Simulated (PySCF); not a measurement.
PySCF job for Si(Cl)3(SiH3) (Cl3H3Si2), SMILES [SiH3][Si](Cl)(Cl)Cl, PBE/def2-TZVP. Coordinates come from a B3LYP-D3(BJ)/def2-SVP optimisation.

```python
import numpy as np
from pyscf import gto, scf, dft, lo
from pyscf.data import radii
from pyscf.prop.polarizability import rks as pol

mol = gto.M(
    atom='''
    Si   -0.00000001    0.00000001    2.28057543
    Si    0.00000000    0.00000000   -0.05271576
    Cl   -1.67976636   -0.96981356   -0.77369032
    Cl    1.67976636   -0.96981357   -0.77369030
    Cl    0.00000001    1.93962712   -0.77369034
    H    -1.22214046    0.70560314    2.75605696
    H     1.22214043    0.70560313    2.75605699
    H    -0.00000002   -1.41120621    2.75605699
    ''',
    basis='def2-TZVP',
    charge=0,
    spin=0,
    symmetry=True,
    max_memory=1600,
    verbose=4,
)
mf = dft.RKS(mol, xc='pbe').density_fit(auxbasis='def2-universal-jkfit')
mf.grids.level = 3
mf.conv_tol = 1e-10
mf.max_cycle = 100
mf.kernel()
mf.analyze()

# [left out here: the lines that compute and print the populations, bond orders and multipoles]
```

Program output:

```
PySCF version 2.14.0

[INPUT] verbose = 4
[INPUT] num. atoms = 8
[INPUT] num. electrons = 82
[INPUT] charge = 0
[INPUT] spin (= nelec alpha-beta = 2S) = 0
[INPUT] symmetry True subgroup None
[INPUT] Mole.unit = angstrom
[INPUT] Symbol           X                Y                Z      unit          X                Y                Z       unit  Magmom
[INPUT]  1 Si    -0.000000010000   0.000000010000   2.280575430000 AA   -0.000000018897   0.000000018897   4.309662969112 Bohr   0.0
[INPUT]  2 Si     0.000000000000   0.000000000000  -0.052715760000 AA    0.000000000000   0.000000000000  -0.099618348848 Bohr   0.0
[INPUT]  3 Cl    -1.679766360000  -0.969813560000  -0.773690320000 AA   -3.174298373658  -1.832682020289  -1.462062810027 Bohr   0.0
[INPUT]  4 Cl     1.679766360000  -0.969813570000  -0.773690300000 AA    3.174298373658  -1.832682039187  -1.462062772233 Bohr   0.0
[INPUT]  5 Cl     0.000000010000   1.939627120000  -0.773690340000 AA    0.000000018897   3.665364040579  -1.462062847822 Bohr   0.0
[INPUT]  6 H     -1.222140460000   0.705603140000   2.756056960000 AA   -2.309510755150   1.333396687233   5.208192838101 Bohr   0.0
[INPUT]  7 H      1.222140430000   0.705603130000   2.756056990000 AA    2.309510698458   1.333396668336   5.208192894793 Bohr   0.0
[INPUT]  8 H     -0.000000020000  -1.411206210000   2.756056990000 AA   -0.000000037795  -2.666793242185   5.208192894793 Bohr   0.0

nuclear repulsion = 509.946922460301
point group symmetry = C3v, use subgroup Cs
symmetry origin: [-4.60908795e-10  6.91363238e-10 -2.81617548e-16]
symmetry axis x: [-5.31010156e-09  1.00000000e+00  1.44678567e-08]
symmetry axis y: [ 7.03709282e-10 -1.44678567e-08  1.00000000e+00]
symmetry axis z: [ 1.00000000e+00  5.31010157e-09 -7.03709205e-10]
num. orbitals of irrep A' = 123
num. orbitals of irrep A" = 80
number of shells = 77
number of NR pGTOs = 339
number of NR cGTOs = 203
basis = def2-TZVP
ecp = {}


[settings echo left out]
init E= -1960.96059936262
HOMO (A') = -0.295892123593159  LUMO (A') = -0.0703903834845204  gap/eV = 6.13621
cycle= 1 E= -1960.7004083495  delta_E= 0.26  |g|= 0.406  |ddm|= 2.38
HOMO (A") = -0.255353700250578  LUMO (A') = -0.0657973146829634  gap/eV = 5.15809
cycle= 2 E= -1960.63095073496  delta_E= 0.0695  |g|= 0.663  |ddm|= 0.879
HOMO (A') = -0.261352489155787  LUMO (A') = -0.0471395024072772  gap/eV = 5.82903
cycle= 3 E= -1960.73499425875  delta_E= -0.104  |g|= 0.127  |ddm|= 0.577
HOMO (A') = -0.27485622245279  LUMO (A') = -0.0594101218957784  gap/eV = 5.86259
cycle= 4 E= -1960.73894257709  delta_E= -0.00395  |g|= 0.0443  |ddm|= 0.129
HOMO (A') = -0.272612484984219  LUMO (A') = -0.0563568894657243  gap/eV = 5.88461
cycle= 5 E= -1960.73944030348  delta_E= -0.000498  |g|= 0.00567  |ddm|= 0.0378
HOMO (A') = -0.272609716678069  LUMO (A') = -0.0566598500748058  gap/eV = 5.87630
cycle= 6 E= -1960.7394495474  delta_E= -9.24e-06  |g|= 0.00211  |ddm|= 0.00896
HOMO (A') = -0.272672657702358  LUMO (A') = -0.0566477529467595  gap/eV = 5.87834
cycle= 7 E= -1960.73945072576  delta_E= -1.18e-06  |g|= 0.000346  |ddm|= 0.00201
HOMO (A') = -0.272643841539224  LUMO (A') = -0.056621572691376  gap/eV = 5.87827
cycle= 8 E= -1960.73945075256  delta_E= -2.68e-08  |g|= 0.00011  |ddm|= 0.000469
HOMO (A') = -0.2726492215122  LUMO (A') = -0.0566236713432873  gap/eV = 5.87835
cycle= 9 E= -1960.73945075583  delta_E= -3.27e-09  |g|= 1.3e-05  |ddm|= 9.25e-05
HOMO (A') = -0.272650988169868  LUMO (A') = -0.0566251490550554  gap/eV = 5.87836
cycle= 10 E= -1960.73945075587  delta_E= -3.77e-11  |g|= 3.7e-06  |ddm|= 1.84e-05
HOMO (A') = -0.272650050821195  LUMO (A') = -0.056624603523323  gap/eV = 5.87835
Extra cycle  E= -1960.73945075586  delta_E= 5.46e-12  |g|= 4.39e-06  |ddm|= 1.07e-05
converged SCF energy = -1960.73945075586
**** SCF Summaries ****
Total Energy =                       -1960.739450755861981
Nuclear Repulsion Energy =             509.946922460300755
One-electron Energy =                -3728.100258668012430
Two-electron Energy =                 1257.413885451849637
Two-electron Coulomb Energy =         1384.317770153637866
DFT Exchange-Correlation Energy =     -126.903884701788300
HOMO-LUMO gap [eV] =                     5.878351836565558
Wave-function symmetry = A'
occupancy for each irrep:     A'   A"
                              27   14
**** MO energy ****
MO #1 (A' #1), energy= -100.672150533359 occ= 2
MO #2 (A' #2), energy= -100.672147762371 occ= 2
MO #3 (A" #1), energy= -100.672147557987 occ= 2
MO #4 (A' #3), energy= -65.5041394134244 occ= 2
MO #5 (A' #4), energy= -65.4186875933771 occ= 2
MO #6 (A' #5), energy= -9.18723170122393 occ= 2
MO #7 (A' #6), energy= -9.1872250709968 occ= 2
MO #8 (A" #2), energy= -9.18722469499165 occ= 2
MO #9 (A" #3), energy= -7.0077886242362 occ= 2
MO #10 (A' #7), energy= -7.00778857021827 occ= 2
MO #11 (A' #8), energy= -7.00777933318833 occ= 2
MO #12 (A' #9), energy= -7.00162372211209 occ= 2
MO #13 (A' #10), energy= -7.00162183731209 occ= 2
[...]
pop of  0 Si 5px          0.00035
pop of  0 Si 5py          0.00035
pop of  0 Si 5pz          0.00035
pop of  0 Si 6px          0.00007
pop of  0 Si 6py          0.00007
pop of  0 Si 6pz          0.00004
pop of  0 Si 3dxy         0.00591
pop of  0 Si 3dyz         0.00182
pop of  0 Si 3dz^2        0.01075
pop of  0 Si 3dxz         0.00182
pop of  0 Si 3dx2-y2      0.00591
pop of  0 Si 4dxy         0.00113
pop of  0 Si 4dyz         0.00168
pop of  0 Si 4dz^2        0.00075
pop of  0 Si 4dxz         0.00168
pop of  0 Si 4dx2-y2      0.00113
pop of  0 Si 4f-3         0.00096
pop of  0 Si 4f-2         0.00018
pop of  0 Si 4f-1         0.00029
pop of  0 Si 4f+0         0.00183
pop of  0 Si 4f+1         0.00029
pop of  0 Si 4f+2         0.00018
pop of  0 Si 4f+3         0.00000
pop of  1 Si 1s           1.99998
pop of  1 Si 2s           1.99961
pop of  1 Si 3s           1.07619
pop of  1 Si 4s           0.00843
pop of  1 Si 5s           0.00028
pop of  1 Si 2px          1.99980
pop of  1 Si 2py          1.99980
pop of  1 Si 2pz          1.99982
pop of  1 Si 3px          0.61196
pop of  1 Si 3py          0.61196
pop of  1 Si 3pz          0.84075
pop of  1 Si 4px          0.01355
pop of  1 Si 4py          0.01355
pop of  1 Si 4pz          0.01221
pop of  1 Si 5px          0.00082
pop of  1 Si 5py          0.00082
pop of  1 Si 5pz          0.00044
pop of  1 Si 6px          0.00005
pop of  1 Si 6py          0.00005
pop of  1 Si 6pz          0.00005
pop of  1 Si 3dxy         0.01558
pop of  1 Si 3dyz         0.01053
pop of  1 Si 3dz^2        0.01679
pop of  1 Si 3dxz         0.01053
pop of  1 Si 3dx2-y2      0.01558
pop of  1 Si 4dxy         0.00308
pop of  1 Si 4dyz         0.00221
pop of  1 Si 4dz^2        0.00258
pop of  1 Si 4dxz         0.00221
pop of  1 Si 4dx2-y2      0.00308
pop of  1 Si 4f-3         0.00173
pop of  1 Si 4f-2         0.00028
pop of  1 Si 4f-1         0.00065
pop of  1 Si 4f+0         0.00194
pop of  1 Si 4f+1         0.00065
pop of  1 Si 4f+2         0.00028
pop of  1 Si 4f+3         0.00142
pop of  2 Cl 1s           1.99999
pop of  2 Cl 2s           1.99963
pop of  2 Cl 3s           1.86908
pop of  2 Cl 4s           0.00184
pop of  2 Cl 5s           0.00022
pop of  2 Cl 2px          1.99988
pop of  2 Cl 2py          1.99989
pop of  2 Cl 2pz          1.99989
pop of  2 Cl 3px          1.65487
pop of  2 Cl 3py          1.82387
pop of  2 Cl 3pz          1.87161
pop of  2 Cl 4px          0.00215
pop of  2 Cl 4py          0.00175
pop of  2 Cl 4pz          0.00246
pop of  2 Cl 5px          0.00044
pop of  2 Cl 5py          0.00024
pop of  2 Cl 5pz          0.00021
pop of  2 Cl 6px          0.00011
pop of  2 Cl 6py          0.00012
pop of  2 Cl 6pz          0.00018
pop of  2 Cl 3dxy         0.00643
pop of  2 Cl 3dyz         0.00196
pop of  2 Cl 3dz^2        0.00263
pop of  2 Cl 3dxz         0.00454
pop of  2 Cl 3dx2-y2      0.00456
pop of  2 Cl 4dxy         0.00042
pop of  2 Cl 4dyz         0.00021
pop of  2 Cl 4dz^2        0.00024
pop of  2 Cl 4dxz         0.00043
pop of  2 Cl 4dx2-y2      0.00045
pop of  2 Cl 4f-3         0.00047
pop of  2 Cl 4f-2         0.00035
pop of  2 Cl 4f-1         0.00008
pop of  2 Cl 4f+0         0.00019
pop of  2 Cl 4f+1         0.00023
pop of  2 Cl 4f+2         0.00019
pop of  2 Cl 4f+3         0.00029
pop of  3 Cl 1s           1.99999
pop of  3 Cl 2s           1.99963
pop of  3 Cl 3s           1.86908
pop of  3 Cl 4s           0.00184
pop of  3 Cl 5s           0.00022
pop of  3 Cl 2px          1.99988
pop of  3 Cl 2py          1.99989
pop of  3 Cl 2pz          1.99989
pop of  3 Cl 3px          1.65487
pop of  3 Cl 3py          1.82387
pop of  3 Cl 3pz          1.87161
pop of  3 Cl 4px          0.00215
pop of  3 Cl 4py          0.00175
pop of  3 Cl 4pz          0.00246
pop of  3 Cl 5px          0.00044
pop of  3 Cl 5py          0.00024
pop of  3 Cl 5pz          0.00021
pop of  3 Cl 6px          0.00011
pop of  3 Cl 6py          0.00012
pop of  3 Cl 6pz          0.00018
pop of  3 Cl 3dxy         0.00643
pop of  3 Cl 3dyz         0.00196
pop of  3 Cl 3dz^2        0.00263
pop of  3 Cl 3dxz         0.00454
pop of  3 Cl 3dx2-y2      0.00456
pop of  3 Cl 4dxy         0.00042
pop of  3 Cl 4dyz         0.00021
pop of  3 Cl 4dz^2        0.00024
pop of  3 Cl 4dxz         0.00043
pop of  3 Cl 4dx2-y2      0.00045
pop of  3 Cl 4f-3         0.00047
pop of  3 Cl 4f-2         0.00035
pop of  3 Cl 4f-1         0.00008
pop of  3 Cl 4f+0         0.00019
pop of  3 Cl 4f+1         0.00023
pop of  3 Cl 4f+2         0.00019
pop of  3 Cl 4f+3         0.00029
pop of  4 Cl 1s           1.99999
pop of  4 Cl 2s           1.99963
pop of  4 Cl 3s           1.86908
pop of  4 Cl 4s           0.00184
pop of  4 Cl 5s           0.00022
pop of  4 Cl 2px          1.99989
pop of  4 Cl 2py          1.99987
pop of  4 Cl 2pz          1.99989
pop of  4 Cl 3px          1.90837
pop of  4 Cl 3py          1.57036
pop of  4 Cl 3pz          1.87161
pop of  4 Cl 4px          0.00155
pop of  4 Cl 4py          0.00235
pop of  4 Cl 4pz          0.00246
pop of  4 Cl 5px          0.00014
pop of  4 Cl 5py          0.00055
pop of  4 Cl 5pz          0.00021
pop of  4 Cl 6px          0.00013
pop of  4 Cl 6py          0.00011
pop of  4 Cl 6pz          0.00018
pop of  4 Cl 3dxy         0.00363
pop of  4 Cl 3dyz         0.00583
pop of  4 Cl 3dz^2        0.00263
pop of  4 Cl 3dxz         0.00066
pop of  4 Cl 3dx2-y2      0.00736
pop of  4 Cl 4dxy         0.00047
pop of  4 Cl 4dyz         0.00054
pop of  4 Cl 4dz^2        0.00024
pop of  4 Cl 4dxz         0.00009
pop of  4 Cl 4dx2-y2      0.00040
pop of  4 Cl 4f-3         0.00047
pop of  4 Cl 4f-2         0.00011
pop of  4 Cl 4f-1         0.00030
pop of  4 Cl 4f+0         0.00019
pop of  4 Cl 4f+1         0.00001
pop of  4 Cl 4f+2         0.00044
pop of  4 Cl 4f+3         0.00029
pop of  5 H 1s            1.03849
pop of  5 H 2s            0.00377
pop of  5 H 3s            0.00052
pop of  5 H 2px           0.00219
pop of  5 H 2py           0.00074
pop of  5 H 2pz           0.00035
pop of  6 H 1s            1.03849
pop of  6 H 2s            0.00377
pop of  6 H 3s            0.00052
pop of  6 H 2px           0.00219
pop of  6 H 2py           0.00074
pop of  6 H 2pz           0.00035
pop of  7 H 1s            1.03849
pop of  7 H 2s            0.00377
pop of  7 H 3s            0.00052
pop of  7 H 2px           0.00001
pop of  7 H 2py           0.00292
pop of  7 H 2pz           0.00035
 [note: PySCF takes these on meta-Lowdin orbitals]
 ** Mulliken atomic charges  **
charge of    0Si =      0.17378
charge of    1Si =      0.72076
charge of    2Cl =     -0.25212
charge of    3Cl =     -0.25212
charge of    4Cl =     -0.25212
charge of    5H =     -0.04606
charge of    6H =     -0.04606
charge of    7H =     -0.04606
Dipole moment(X, Y, Z, Debye): -0.00000,  0.00002,  1.52240
Mulliken charges [ 0.0198  0.4949 -0.1771 -0.1771 -0.1771  0.0055  0.0055  0.0055] spin [0. 0. 0. 0. 0. 0. 0. 0.]
lowdin charges [ 0.1105 -0.831   0.256   0.256   0.256  -0.0159 -0.0159 -0.0159] spin [0. 0. 0. 0. 0. 0. 0. 0.]
meta_lowdin charges [ 0.1738  0.7208 -0.2521 -0.2521 -0.2521 -0.0461 -0.0461 -0.0461] spin [0. 0. 0. 0. 0. 0. 0. 0.]
IAO charges [ 0.2589  0.7921 -0.2763 -0.2763 -0.2763 -0.074  -0.074  -0.074 ] spin [0. 0. 0. 0. 0. 0. 0. 0.]
bond order Si1-Si2: Mayer 0.920, Wiberg (Lowdin) 1.126
bond order Si2-Cl3: Mayer 1.188, Wiberg (Lowdin) 1.849
bond order Si2-Cl4: Mayer 1.188, Wiberg (Lowdin) 1.849
bond order Si2-Cl5: Mayer 1.188, Wiberg (Lowdin) 1.849
bond order Si1-H6: Mayer 0.930, Wiberg (Lowdin) 0.951
bond order Si1-H7: Mayer 0.930, Wiberg (Lowdin) 0.951
bond order Si1-H8: Mayer 0.930, Wiberg (Lowdin) 0.951
dipole / D [-0.      0.      1.5224] traceless quadrupole (Buckingham) / D A [[-1.3754 -0.     -0.    ]
 [-0.     -1.3754  0.    ]
 [-0.      0.      2.7509]]
ESP charges [ 0.1149 -0.0285 -0.0292 -0.0292 -0.0296  0.0004  0.0004  0.0008]
Isotropic polarizability 91.9927240078
Polarizability anisotropy 8.47671889568
```

Self-consistency was reached.

Cost: very roughly 70 core-seconds.
